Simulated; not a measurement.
Results of a calculation; reference values are marked as such.
Excited configurations of Es I: one electron is placed in a higher orbital outside [Rn] 5f11 7s1. The ground configuration is [Rn] 5f11 7s2. Code: a radial shooting solver on a logarithmic mesh with Libxc functionals. Model: scalar-relativistic Kohn-Sham, r2SCAN, spin-polarised, spherical densities, finite nucleus; open shells are filled with parallel spins first (spin-orbit coupling, left out, can overturn this in heavy ions); meta-GGA in the generalised Kohn-Sham scheme; Fermi nuclear charge, rms radius 5.85 fm (estimated from 0.836 A^(1/3) + 0.57 fm). Excitation = E - E(ground); binding = E(ion) - E, where the ion is the core of charge +1; n* = 1/sqrt(2 binding) in atomic units, and the quantum defect is n - n*.

| outer orbital | excitation (eV) | binding (eV) | n* | quantum defect | <r> (bohr) |
|---|---|---|---|---|---|
| 6d | 2.623 | 3.505 | 1.970 | 4.030 | 3.987 |
| 7p | 2.516 | 3.612 | 1.941 | 5.059 | 5.513 |
| 7d | 4.770 | 1.358 | 3.165 | 3.835 | 12.53 |

The Delta-SCF ionisation energy is 6.128 eV (NIST Atomic Spectra Database: 6.368 eV, measured). Self-interaction in the functional shifts the binding energies and quantum defects, so they are the method's values and not measured ones. Open shells are spherical and high-spin; term and fine-structure splittings are not resolved. Spin-orbit splitting is averaged out at the scalar-relativistic level.

Time and hardware: 5 timed runs behind this took 0.35 to 1.1 s of wall time each (median 0.38 s), on one thread (processor not recorded).
